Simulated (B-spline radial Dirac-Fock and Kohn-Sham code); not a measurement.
# X-ray form factors of einsteinium in several charge states

Model: configuration-average Dirac-Fock orbitals. Program: an atomic code on a B-spline grid.

Configurations: Es⁶⁶⁺ [Ar] 3d10 4s2 4p3; Es⁶⁷⁺ [Ar] 3d10 4s2 4p2; Es⁶⁹⁺ [Ar] 3d10 4s2; Es⁷²⁺ [Ar] 3d9; Es⁷³⁺ [Ar] 3d8. The first column is f₀ of Es⁶⁶⁺, the others are differences from it.

```
s (Å⁻¹)   Es⁶⁶⁺  Δ Es⁶⁷⁺  Δ Es⁶⁹⁺  Δ Es⁷²⁺  Δ Es⁷³⁺
      0  33.000   -1.000   -3.000   -6.000   -7.000
    0.1  32.944   -0.994   -2.981   -5.969   -6.967
    0.2  32.778   -0.975   -2.926   -5.877   -6.871
    0.3  32.503   -0.944   -2.836   -5.725   -6.712
    0.4  32.127   -0.903   -2.713   -5.520   -6.497
    0.5  31.655   -0.852   -2.562   -5.266   -6.230
    0.7  30.460   -0.728   -2.193   -4.639   -5.570
    0.9  28.998   -0.585   -1.769   -3.911   -4.799
    1.1  27.359   -0.439   -1.333   -3.147   -3.985
    1.4  24.755   -0.241   -0.739   -2.073   -2.823
```

Values without a named source are computed, but for edge energies of neutral atoms, which are taken from tables.
